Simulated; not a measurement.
C12H8CrO5, that is [CrO(cat)2]- with one electron fewer. The state is a singlet with charge 0. Geometry PBE-D4/def2-SVP, that of the charge -1 doublet.

```xyz
26

Cr    0.608   -0.867    0.181
O     1.493   -2.133    0.446
O    -0.040   -0.278    1.847
C    -1.285   -0.682    2.121
C    -1.968   -0.479    3.331
C    -3.290   -0.957    3.459
C    -3.919   -1.620    2.392
C    -3.242   -1.823    1.171
C    -1.924   -1.356    1.038
O    -1.162   -1.463   -0.057
H    -1.460    0.048    4.153
H    -3.832   -0.805    4.406
H    -4.951   -1.986    2.506
H    -3.718   -2.336    0.321
O     0.621   -0.549   -1.675
C     1.489    0.392   -2.061
C     1.776    0.752   -3.388
C     2.713    1.779   -3.630
C     3.343    2.442   -2.563
C     3.051    2.094   -1.227
C     2.129    1.066   -0.977
O     1.746    0.633    0.229
H     1.270    0.222   -4.209
H     2.950    2.063   -4.668
H     4.071    3.242   -2.769
H     3.533    2.602   -0.377
```

HSE06 is defined as in plane-wave codes, on full-range PBE exchange. Single mean-field runs in def2-TZVP are fitted with def2-universal-jkfit. A triplet lies near this restricted singlet, and broken spin symmetry wasn't tried. At PBE-D4/def2-TZVP, r2SCAN-D4/def2-TZVP an occupied level lies above an empty one. At PBE0-D4/def2-TZVP a triplet of charge 0 lies 1.60 eV below the restricted singlet at the same geometry.

(1) Estimate the orbital energies around the gap (eV) with PBE-D4/def2-TZVP, r2SCAN-D4/def2-TZVP, PBE0-D4/def2-TZVP, HSE06-D4/def2-TZVP, BHLYP-D4/def2-TZVP.

Answers

(1) 
```
orbital  PBE-D4/def2-TZVP  r2SCAN-D4/def2-TZVP  PBE0-D4/def2-TZVP  HSE06-D4/def2-TZVP  BHLYP-D4/def2-TZVP
 HOMO−5             -7.99                -8.28              -9.48               -9.05              -10.31
 HOMO−4             -7.54                -7.83              -9.01               -8.59              -10.15
 HOMO−3             -6.34                -6.54              -7.38               -6.99               -8.43
 HOMO−2             -6.27                -6.48              -7.32               -6.93               -8.30
 HOMO−1             -5.77                -5.92              -6.88               -6.46               -8.28
   HOMO             -5.37                -5.51              -6.09               -5.74               -6.19
   LUMO             -5.69                -5.81              -5.41               -5.71               -5.16
 LUMO+1             -4.17                -4.17              -3.04               -3.36                0.11
 LUMO+2             -3.77                -3.77              -2.71               -3.03                0.27
 LUMO+3             -2.92                -2.80              -1.64               -1.97                0.29
 LUMO+4             -2.65                -2.58              -1.50               -1.82                0.64
 LUMO+5             -1.40                -1.23              -0.48               -0.86                0.72
```

Cost: 5 timed runs behind this (inputs of 26 atoms) took 7 to 10 s of wall time each (median 8 s), on one NVIDIA H100 GPU, with 2 threads of AMD EPYC 7R13. Among them: r2SCAN-D4/def2-TZVP single point, 7.5 s; PBE-D4/def2-TZVP single point, 8 s; PBE0-D4/def2-TZVP single point, 9.5 s; BHLYP-D4/def2-TZVP single point, 10 s. Launch command: `dft run in.yaml --threads 2 --pin off --events-out ev --progress --plain --max-ram 32768MiB --backend cuda --devices 0, --max-vram 18GiB`. This isn't a like-for-like benchmark. The hosts and some GPUs were shared with other jobs. The program was a development build.
